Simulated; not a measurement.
Starting geometry of a relaxation: SbTe3, start arrangement: rhombus, atoms in the order Te-Te-Te-Sb.

```xyz
4

Te     0.0000     1.3725     0.0000
Te     2.3881     0.0000     0.0000
Te     0.0000    -1.3725     0.0000
Sb    -2.3881     0.0000     0.0000
```
Charge 0, spin multiplicity 2.

Method: PBE0-D3(BJ)/def2-TZVP with def2 ECPs, unrestricted.

After 7 energy evaluations the energy has fallen by 36.9 kcal/mol and the atoms rearrange to a network that is planar, 4 bonds (1 Sb with 2 neighbours, 3 Te with 2 neighbours), SMILES [Sb]1[Te][Te][Te]1. Against the start: No longer counted as bonds: Te1–Te3 (2.75 → 3.90 Å). The end point (C2v): not proven a minimum (small imaginary modes left: 13i cm⁻¹).

Final geometry:
```xyz
4

Te     0.0090     1.9500     0.0000
Te     1.9298     0.0000     0.0000
Te     0.0090    -1.9500     0.0000
Sb    -1.9477     0.0000     0.0000
```

At the end point <S²> = 0.75. Spin–orbit coupling is left out, which matters for heavy atoms. The multiplicity was held at 2; other spin states were not compared, and one may lie lower. Bonds are judged by distance (1.2 times the sum of covalent radii, 1.32 for bridging hydrogen, 1.5 where pieces are held stiffly; atoms across a flat four-ring of two O, N, S or halogen bridges, and doubly bridged s-block atoms, are not joined).
